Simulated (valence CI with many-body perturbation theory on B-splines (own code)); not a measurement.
## Ts XIV: calculated level list

Calculated by configuration interaction combined with many-body perturbation theory (CI+MBPT): four valence electrons over a frozen Dirac-Fock core [Rn] 5f14, a basis of 7 s, 7 p, 8 d, 6 f, 4 g, 1 h functions for each j, with the one-electron correlation potential Σ1 (screened to all orders), the two-electron term Σ2, the three-electron term Σ3, Breit, model QED; selected single and double excitations, second order for the rest, scaled by the run's own slope (own B-spline code, finite nucleus).

No measured levels were compared; by estimate terms of the open shell hold to 2 to 4 % of their energy, and close levels can change places. Only levels of the ground parity were solved; by the run's estimate the other parity begins above the list, which can be wrong where configurations are misplaced. The start configuration was taken from a lighter ion of the sequence.

Levels 1 to 31 of 31, with energies above the lowest level, (6d3/2^4) J=0. "Leading %" is the weight of the configuration and term that name the level; weights of strongly mixed levels are sums over their largest components and can fall short, so below about 35 % the name and the second component can differ from the true leading terms, or belong to a minority configuration. In the jj column 3d3/2^4 stands for four electrons in 3d with j = 3/2.

```
No.  Configuration  Term  J  E (eV)  Leading %      g  Second component              Leading jj
  1            6d4    3P  0   0.000         59              28 % 6d4 5D          6d3/2^4 (98 %)
  2            6d4    5D  1   6.875         59  1.500       40 % 6d4 3P    6d3/2^3 6d5/2 (98 %)
  3            6d4    3F  4   8.836         28  1.075       24 % 6d4 3H    6d3/2^3 6d5/2 (98 %)
  4            6d4    5D  2   8.919         38  1.226       17 % 6d4 3D    6d3/2^3 6d5/2 (92 %)
  5            6d4    3F  3   9.472         29  1.137       20 % 6d4 5D    6d3/2^3 6d5/2 (94 %)
  6            6d4    5D  0  15.168         65              21 % 6d4 1S  6d3/2^2 6d5/2^2 (97 %)
  7            6d4    5D  2  15.219         50  1.263       16 % 6d4 3F  6d3/2^2 6d5/2^2 (93 %)
  8            6d4    3H  4  15.673         40  1.153       36 % 6d4 5D  6d3/2^2 6d5/2^2 (97 %)
  9            6d4    5D  3  15.807         49  1.176       32 % 6d4 3G  6d3/2^2 6d5/2^2 (93 %)
 10            6d4    3H  5  16.574         67  1.087       32 % 6d4 3G  6d3/2^2 6d5/2^2 (99 %)
 11            6d4    3P  1  16.904         42  1.104       39 % 6d4 3D  6d3/2^2 6d5/2^2 (95 %)
 12            6d4    1I  6  17.154         52  1.079       48 % 6d4 3H  6d3/2^2 6d5/2^2 (99 %)
 13            6d4    3F  3  17.567         44  1.079       24 % 6d4 3D  6d3/2^2 6d5/2^2 (96 %)
 14            6d4    3F  2  17.731         31  1.098       30 % 6d4 3P  6d3/2^2 6d5/2^2 (96 %)
 15            6d4    3G  4  17.781         54  1.036       38 % 6d4 1G  6d3/2^2 6d5/2^2 (98 %)
 16            6d4    3F  2  19.569         50  0.983       28 % 6d4 3P  6d3/2^2 6d5/2^2 (95 %)
 17            6d4    3F  4  20.242         64  1.196       25 % 6d4 1G  6d3/2^2 6d5/2^2 (94 %)
 18            6d4    1D  2  21.816         39  1.139       31 % 6d4 3P  6d3/2^2 6d5/2^2 (91 %)
 19            6d4    3P  0  23.775         59              39 % 6d4 1S  6d3/2^2 6d5/2^2 (76 %)
 20            6d4    5D  4  24.058         36  1.165       23 % 6d4 3H    6d3/2 6d5/2^3 (94 %)
 21            6d4    3F  3  24.118         43  1.197       29 % 6d4 5D    6d3/2 6d5/2^3 (96 %)
 22            6d4    3D  1  24.791         52  0.970       27 % 6d4 3P    6d3/2 6d5/2^3 (96 %)
 23            6d4    3G  5  25.110         67  1.145       32 % 6d4 3H    6d3/2 6d5/2^3 (99 %)
 24            6d4    3H  6  25.348         52  1.086       48 % 6d4 1I    6d3/2 6d5/2^3 (99 %)
 25            6d4    3F  2  25.977         47  1.054       36 % 6d4 3P    6d3/2 6d5/2^3 (93 %)
 26            6d4    3D  3  26.397         35  1.091       34 % 6d4 1F    6d3/2 6d5/2^3 (97 %)
 27            6d4    1S  0  27.695         78              16 % 6d4 3P    6d3/2 6d5/2^3 (72 %)
 28            6d4    3P  1  28.198         88  1.423        7 % 6d4 3D    6d3/2 6d5/2^3 (97 %)
 29            6d4    3F  3  28.328         65  1.066       29 % 6d4 1F    6d3/2 6d5/2^3 (98 %)
 30            6d4    1G  4  28.597         65  1.053       23 % 6d4 3F    6d3/2 6d5/2^3 (96 %)
 31            6d4    1D  2  28.967         60  1.130       27 % 6d4 3P    6d3/2 6d5/2^3 (86 %)
```

The ionisation energy to 6d3 4F_3/2 of the next ion comes out as 229.52 eV. All 31 levels together are meant to be complete up to 30.121 eV.

The run behind this took 92 s of wall time on one thread of Arm Neoverse V2. The host was shared with other jobs.
